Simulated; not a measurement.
M(SMe)3 with several metals: r2SCAN-D4/def2-TZVP single points on relaxed structures, gas phase. Core potentials for Ce, Er, Gd, Nd, Tb, no spin–orbit coupling. HOMO and LUMO are taken over both spins. With an open 4f shell the SCF may have ended above the lowest state. The structures are stationary points that may keep the symmetry of their start.

Estimate the order by LUMO (eV), lowest first.
A. Gd(SMe)3 (C3H9GdS3) (octet)
B. Er(SMe)3 (C3H9ErS3) (quartet)
C. Tb(SMe)3 (C3H9S3Tb) (septet)
D. Nd(SMe)3 (C3H9NdS3) (quartet)
E. Ce(SMe)3 (C3H9CeS3) (doublet)

B (-3.99), D (-3.88), C (-3.58), E (-2.89), A (-2.64).

In full:

```
            species  atoms    state            geometry  HOMO (eV)  LUMO (eV)  gap (eV)  point group (within 0.1 Å)
Ce(SMe)3 (C3H9CeS3)     16  doublet     PBE-D4/def2-SVP      -4.05      -2.89      1.16                           –
Nd(SMe)3 (C3H9NdS3)     16  quartet     PBE-D4/def2-SVP      -5.61      -3.88      1.72                           –
Gd(SMe)3 (C3H9GdS3)     16    octet     PBE-D4/def2-SVP      -5.62      -2.64      2.97                           –
Tb(SMe)3 (C3H9S3Tb)     16   septet  r2SCAN-D4/def2-SVP      -5.30      -3.58      1.72                           –
Er(SMe)3 (C3H9ErS3)     16  quartet     PBE-D4/def2-SVP      -5.70      -3.99      1.71                           –
```

The gap (eV) runs from 1.16 (Ce(SMe)3) to 2.97 (Gd(SMe)3).

Run times: 15 of the runs behind this (inputs of 16 atoms) took 39 s to 18 min of wall time each (median 4.3 min), on 4 threads of various AMD EPYC, Arm Neoverse and Intel Xeon processors. Of these: r2SCAN-D4/def2-TZVP single point (5 runs), 39 s to 6.4 min each; r2SCAN-D4/def2-SVP relaxation, 18 min. This isn't a like-for-like benchmark. The hosts were shared with other jobs. The program was a development build.
